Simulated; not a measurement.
Initial-state core-level shifts of the fermium ion Fm+ when its valence configuration changes from [Rn] 5f12 7s1. Calculated with a radial shooting solver on a logarithmic mesh with Libxc functionals: Dirac Kohn-Sham, PBE, spin-unpolarised, spherical densities, point nucleus; open shells fill j = l - 1/2 first. Shifts are changes of the shell-averaged eigenvalues in eV (positive: less bound).

[
 {"valence": "5f11 6d1 7s1", "3p": "-5.571", "5s": "-5.515", "5d": "-5.213", "6s": "-3.774"},
 {"valence": "5f11 6d2", "3p": "-4.311", "5s": "-4.245", "5d": "-3.910", "6s": "-2.409"},
 {"valence": "5f12 7p1", "3p": "-1.173", "5s": "-1.179", "5d": "-1.188", "6s": "-1.225"},
 {"valence": "5f11 6d1 7p1", "3p": "-6.690", "5s": "-6.638", "5d": "-6.340", "6s": "-4.917"},
 {"valence": "5f12 7s0.5 7p0.5", "3p": "-0.592", "5s": "-0.595", "5d": "-0.599", "6s": "-0.618"},
 {"valence": "5f11.5 7s1.5", "3p": "-3.395", "5s": "-3.382", "5d": "-3.263", "6s": "-2.619"},
 {"valence": "5f13", "3p": "+5.820", "5s": "+5.853", "5d": "+5.693", "6s": "+4.725"},
 {"valence": "5f12.5 7s0.5", "3p": "+3.098", "5s": "+3.106", "5d": "+3.013", "6s": "+2.474"},
 {"valence": "5f10 6d2 7p1", "3p": "-12.567", "5s": "-12.373", "5d": "-11.674", "6s": "-8.523"}
]

Timing: 10 timed runs behind this took 0.16 to 0.2 s of wall time each (median 0.18 s), on one thread (processor not recorded).
